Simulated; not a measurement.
Reactions of CH7AlO2Si (`C[O][Al]([OH])[SiH3]`).

Program: an electronic-structure code. Geometries: PBE0-D4/def2-TZVP. ΔE: electronic, gas phase. CCSD(T)/CBS adds triple-zeta CCSD(T) − MP2 to the extrapolated MP2 energy (def2 sets, frozen cores). This one scheme is used for every species. Double bonds are as drawn, so ΔE can hold a change between cis and trans. Functionals use def2-TZVPP. For Ga outer-core shells are correlated without core-valence functions, which leaves a few kJ/mol of doubt a bond. Scalar relativity is left out up to krypton. One conformer a species, not always the lowest.

| reaction | PBE0-D4 (eV) | HF/CBS(def2) (eV) | CCSD(T)/CBS(def2) (eV) |
| --- | --- | --- | --- |
| `C[O][Al]([OH])[SiH3]` + `O[SiH2]N[SiH3]` → `CN([SiH3])[SiH2]O` + `[OH][Al]([OH])[SiH3]` | -0.16 | 0.02 | -0.18 |
| `C[O][Al]([OH])[SiH3]` + `C/N=C(/O)F` → `O/C(F)=N/[SiH3]` + `C[O][Al]([CH3])[OH]` | -1.05 | -1.28 | -1.19 |
| `C[O][Al]([OH])[SiH3]` + `[OH][Al]([OH])[Cl]` → `C[O][Al]([OH])[Cl]` + `[OH][Al]([OH])[SiH3]` | 0.02 | 0.00 | 0.01 |
| `C[O][Al]([OH])[SiH3]` + `C[SiH](O)[GaH2]` → `O[SiH]([SiH3])[GaH2]` + `C[O][Al]([CH3])[OH]` | 0.03 | 0.11 | 0.04 |
| `C[O][Al]([OH])[SiH3]` + `O[SiH]1CS1` → `C[O][Al]([OH])[OH]` + `[SiH3][SiH]1CS1` | -0.30 | -0.27 | -0.33 |
| `C[O][Al]([OH])[SiH3]` + `CCOCN` → `C[O][Al]([CH3])[OH]` + `NCOC[SiH3]` | 0.08 | 0.05 | -0.01 |
| `C[O][Al]([OH])[SiH3]` + `NC(O)=S` → `NC([SiH3])=S` + `C[O][Al]([OH])[OH]` | -1.05 | -1.26 | -1.36 |
| `C[O][Al]([OH])[SiH3]` + `C=O` → `O=[CH][Al]([OH])[SiH3]` + CH₃OH | 1.57 | 1.77 | 1.63 |
| `C[O][Al]([OH])[SiH3]` + `O=CC(F)(F)Cl` → `C[O][Al]([OH])[Cl]` + `O=CC(F)(F)[SiH3]` | -1.71 | -2.09 | -1.89 |
| `C[O][Al]([OH])[SiH3]` + CH₃SH → `C[S][Al]([OH])[SiH3]` + CH₃OH | 0.20 | 0.44 | 0.27 |

Largest T1 diagnostic: 0.018, for `NC([SiH3])=S`.

Wall-clock times of runs on species here (4 to 14 atoms): PBE0-D4/def2-TZVPP single point (25 runs), 0.35 to 11 s each on 2 to 4 threads, plus one NVIDIA H100 GPU for one of the runs; PBE0-D4/def2-TZVP vibrational analysis (19 runs), 4 s to 4.6 min each on 2 to 4 threads. They ran on various AMD EPYC, Arm Neoverse and Intel Xeon processors (where recorded). Some hosts and some GPUs were shared with other jobs. The program was a development build.
